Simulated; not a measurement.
Species: Zr IV. Configuration: [Ar] 3d10 4s1.5 4p6 4d1.5 (fractional occupations, a model configuration).

All-electron calculation, scalar-relativistic Kohn-Sham, AM05, spin-polarised, spherical densities, finite nucleus; open shells are filled with parallel spins first (spin-orbit coupling, left out, can overturn this in heavy ions); Fermi nuclear charge, rms radius 4.2694 fm. Program: a radial shooting solver on a logarithmic mesh with Libxc functionals.

Energy parts (eV):
part                       energy
total                  -97749.336
kinetic                100482.660
electron-nucleus      -234391.158
Hartree                 39133.689
exchange-correlation    -2974.526

Orbitals (lengths in bohr, moments of r in powers of bohr; r(90%) holds 90 % of the orbital's charge):
1s up: occ. 1; eigenvalue (eV) -17831.01; r(90%) 0.0664; <r^2> 0.001856
1s down: occ. 1; eigenvalue (eV) -17830.91; r(90%) 0.0664; <r^2> 0.001856
2s up: occ. 1; eigenvalue (eV) -2497.291; r(90%) 0.251; <r^2> 0.03123
2s down: occ. 1; eigenvalue (eV) -2497.052; r(90%) 0.251; <r^2> 0.03123
2p up: occ. 3; eigenvalue (eV) -2231.355; r(90%) 0.231; <r^2> 0.02458
2p down: occ. 3; eigenvalue (eV) -2231.156; r(90%) 0.231; <r^2> 0.02458
3s up: occ. 1; eigenvalue (eV) -433.9090; r(90%) 0.679; <r^2> 0.2416
3s down: occ. 1; eigenvalue (eV) -433.6908; r(90%) 0.679; <r^2> 0.2415
3p up: occ. 3; eigenvalue (eV) -347.2961; r(90%) 0.701; <r^2> 0.2493
3p down: occ. 3; eigenvalue (eV) -347.0562; r(90%) 0.700; <r^2> 0.2490
3d up: occ. 5; eigenvalue (eV) -204.8976; r(90%) 0.728; <r^2> 0.2475
3d down: occ. 5; eigenvalue (eV) -204.5890; r(90%) 0.727; <r^2> 0.2470
4s up: occ. 1; eigenvalue (eV) -83.5557; r(90%) 1.74; <r^2> 1.623
4s down: occ. 0.5; eigenvalue (eV) -81.9594; r(90%) 1.74; <r^2> 1.618
4p up: occ. 3; eigenvalue (eV) -61.0935; r(90%) 1.97; <r^2> 2.025
4p down: occ. 3; eigenvalue (eV) -59.4373; r(90%) 1.96; <r^2> 2.022
4d up: occ. 1.5; eigenvalue (eV) -29.6973; r(90%) 2.74; <r^2> 3.731
4d down: occ. 0; eigenvalue (eV) -28.0836; r(90%) 2.79; <r^2> 3.843
5s up: occ. 0; eigenvalue (eV) -24.7818; r(90%) 4.08; <r^2> 9.140
5s down: occ. 0; eigenvalue (eV) -23.8695; r(90%) 4.18; <r^2> 9.583
5p up: occ. 0; eigenvalue (eV) -19.2257; r(90%) 4.75; <r^2> 12.32

The highest occupied level is 4d up at -29.697 eV. The spin density at the nucleus is 49.89 e/bohr^3 (1s 0.22, 2s -0.19, 3s 0.04, 4s 49.83). Summed over all electrons, <r^2> = 24.83 bohr^2, which gives a Langevin (diamagnetic) susceptibility term of -19.7 x 10^-6 cm^3/mol. Spin moment in Bohr magnetons: 2. The electron density at the nucleus is 7.578e+04 e/bohr^3 (large components only).

Time and hardware: the calculation behind this took 0.16 s of wall time on one thread (processor not recorded).
